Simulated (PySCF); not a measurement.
A side-by-side comparison of computed properties.

First species: C8H9N.
Atom-mapped SMILES: `[N:1]#[C:2][C@@:3]12[CH:4]=[CH:5][C@@H:6]([CH2:7][CH2:8]1)[CH2:9]2` (hydrogens: H10 on C4; H11 on C5; H12 on C6; H13, H14 on C7; H15, H16 on C8; H17, H18 on C9)

Second species: 3-(2-pyridyl)-1-propene, C8H9N.
InChI=1S/C8H9N/c1-2-5-8-6-3-4-7-9-8/h2-4,6-7H,1,5H2

Levels: PBE0/def2-SVPD for HOMO energy, LUMO energy, HOMO–LUMO gap and static isotropic polarisability; TDDFT PBE0/def2-SVPD for lowest singlet excitation; TDA PBE0/def2-SVPD for lowest triplet excitation (Tamm–Dancoff). Geometries: GFN2-xTB. Each species is one conformer at its optimised geometry, gas phase, non-relativistic unless stated. Electronic properties by PySCF.

The conformers computed, where there is a choice (atom-mapped SMILES and torsion angles):
- `[CH2:1]=[CH:2][CH2:3][c:4]1[cH:5][cH:6][cH:7][cH:8][n:9]1`: C1–C2–C3–C4 121°, C2–C3–C4–C5 -73°

The conformers of `N#C[C@@]12C=C[C@@H](CC1)C2` aren't listed.

Which of the two has the higher S1 energy, and by how much?

The first: 6.63 eV against 4.88 eV, a difference of 1.75 eV.

Which of the two has the higher HOMO–LUMO gap, and by how much?

The first: 7.33 eV against 6.41 eV, a difference of 0.92 eV.

Which of the two has the higher static isotropic polarisability, and by how much?

The second: 98.6 au against 87.1 au, a difference of 11.5 au.

Which has the higher HOMO energy?

The second: -7.22 eV against -7.60 eV, a difference of 0.38 eV.

Which has the higher LUMO energy?

The first: -0.27 eV against -0.81 eV, a difference of 0.54 eV.

On the first: No computed singlet falls in the visible range (750 to 380 nm, 1.65 to 3.26 eV); S1 lies 3.37 eV above its blue end. The vertical singlet–triplet gap S1 − T1 is 2.46 eV (TDDFT singlet less Tamm–Dancoff triplet; S1: HOMO→LUMO, weight 0.92; T1: HOMO→LUMO, weight 0.92).

On the second: The vertical singlet–triplet gap S1 − T1 is 0.69 eV (TDDFT singlet less Tamm–Dancoff triplet; S1: HOMO→LUMO, weight 0.52, beside HOMO−1→LUMO, weight 0.42; T1: HOMO→LUMO, weight 0.37). The principal polarisabilities are 68.0, 95.3 and 132.5 au; their mean is the isotropic value.

Of two timed runs behind this (TDDFT PBE0/def2-SVPD; inputs of 18 atoms), the shorter took 53 s of wall time and the longer 57 s, on one thread of Arm Neoverse V2. The hosts were shared with other jobs, which can slow a run.
